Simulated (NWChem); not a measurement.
```
            SMILES  formula       geometry optimised at
-  ---------------  -------  --------------------------
A  [C@@H](C)(C=O)S   C3H6OS               PBE0/def2-SVP
B     O=C1CC(=O)C1   C4H4O2  B3LYP/6-31G* (spherical d)
C     O1CS[C@@H]1C   C3H6OS               PBE0/def2-SVP
D  [C@@H](C)(F)C=C    C4H7F               PBE0/def2-SVP
```

Problem. Rank by dipole moment, lowest first, as NWChem gives it at Hartree-Fock/def2-TZVP. Flexible species stand in one conformer each, which need not be the lowest.

Solution. B (0.00 D), C (0.35 D), D (1.90 D), A (3.16 D)
